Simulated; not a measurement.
## Ligand exchange: CH4 + InF3 → HF + In(CH3)F2

Species: CH4 (methane) `C`, singlet; InF3 `[F][In]([F])[F]`, singlet; HF (hydrogen fluoride), singlet; In(CH3)F2, singlet. The partners trade CH3 for F: H–CH3 and In–F bonds give way to H–F and In–CH3.

Shapes, held fixed at every level: PBE0-D4/def2-TZVP. Programs: an electronic-structure code. Electronic energies: no zero-point or thermal term.

```
             level                    kind  ΔE (kJ/mol)  less CCSD(T)/def2-TZVPP core time (sum over the molecules)
       HF/def2-SVP            Hartree–Fock        +55.4                    +27.6                                  –
 PBE-D4/def2-TZVPP                     GGA        +31.7                     +3.9                              8.5 s
PBE0-D4/def2-TZVPP           global hybrid        +27.7                     -0.1                              9.1 s
wB97M-V/def2-TZVPP  range-separated hybrid        +34.2                     +6.4                               36 s
wB97X-V/def2-TZVPP  range-separated hybrid        +40.4                    +12.6                               55 s
 B2PLYP/def2-TZVPP           double hybrid        +37.5                     +9.7                               46 s
    MP2/def2-TZVPP     perturbation theory        +22.8                     -5.0                                  –
CCSD(T)/def2-TZVPP   coupled cluster or CI        +27.8                      0.0                            3.9 min
```

The highest level, CCSD(T)/def2-TZVPP, gives ΔE = +27.8 kJ/mol; the levels span +22.8 to +55.4. The column of differences is taken from that level and isn't an error. No measured value is set beside it here. For atoms past krypton def2 sets carry core potentials with scalar relativity. Outer-core shells of In are correlated, in sets that cover them unevenly. Core time is wall time times threads, on shared x86 and Arm servers, and rough.

Timing: 31 timed runs behind this (inputs of 2 to 7 atoms) took 0.15 to 54 s of wall time each (median 1.1 s), on 2 to 4 threads of Arm Neoverse V1 (where recorded). For example: PBE-D4/def2-TZVPP single point (4 runs), 0.2 to 1.4 s each; CCSD(T)/def2-SVP single point (4 runs), 0.15 to 28 s each; wB97M-V/def2-TZVPP single point (4 runs), 0.55 to 6.5 s each; CCSD(T)/def2-TZVPP single point (4 runs), 0.25 to 54 s each. The times give a sense of scale, and aren't a controlled comparison. Some hosts were shared, and the program was a development build.
